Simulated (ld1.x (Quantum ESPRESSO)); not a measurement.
**Tm: ultrasoft pseudisation with PBE, scalar-relativistic reference atom.**

- Element: Tm
- Generator: ld1.x (Quantum ESPRESSO) 7.5
- Type: ultrasoft
- Functional: PBE
- Relativity: scalar-relativistic
- Frozen core: [Kr] 4d10
- Valence charge: 23
- Reference configuration: 4f13 5s2 5p6 5d0 6s1 6p1
- Partial waves: 5s (bound): rcut 2.45, rcutus 2.60 bohr; 6s (bound): rcut 2.45, rcutus 2.60 bohr; 5p (bound): rcut 2.20, rcutus 2.90 bohr; 6p (bound): rcut 2.20, rcutus 2.90 bohr; 5d (bound, empty): rcut 3.00, rcutus 3.80 bohr; 5d channel at 2.95 Ry: rcut 3.00, rcutus 3.80 bohr; 4f (bound): rcut 0.70, rcutus 0.80 bohr; 4f channel at 0.15 Ry: rcut 0.70, rcutus 0.80 bohr
- Local potential: all-electron potential smoothed inside 0.95 bohr (lloc = -2)
- Core correction: Bessel-smoothed model core inside 0.40 bohr
- Augmentation charge: PSQ, radius 0.80 bohr

All-electron outer shells of the reference configuration (PBE, scalar-relativistic, ld1.x):

```json
{"shell": "4p", "level (eV)": "-327.83", "outermost node (bohr)": "0.26", "outermost maximum (bohr)": "0.49"}
{"shell": "4d", "level (eV)": "-173.14", "outermost node (bohr)": "0.24", "outermost maximum (bohr)": "0.50"}
{"shell": "5s", "level (eV)": "-54.98", "outermost node (bohr)": "0.59", "outermost maximum (bohr)": "1.10"}
{"shell": "5p", "level (eV)": "-28.49", "outermost node (bohr)": "0.63", "outermost maximum (bohr)": "1.26"}
{"shell": "6s", "level (eV)": "-4.75", "outermost node (bohr)": "1.49", "outermost maximum (bohr)": "3.25"}
{"shell": "4f", "level (eV)": "-4.64", "outermost node (bohr)": "–", "outermost maximum (bohr)": "0.50"}
{"shell": "5d", "level (eV)": "-1.86", "outermost node (bohr)": "0.72", "outermost maximum (bohr)": "2.02"}
{"shell": "6p", "level (eV)": "-1.79", "outermost node (bohr)": "1.83", "outermost maximum (bohr)": "4.55"}
```

Does the generator finish with these settings?

No. ld1.x (Quantum ESPRESSO) 7.5 stopped with "find_q: problem finding q": no Bessel wave vectors were found that match the logarithmic derivative at the chosen radius.

The calculation behind this lasted 0.17 s of wall time on one thread (processor not recorded).
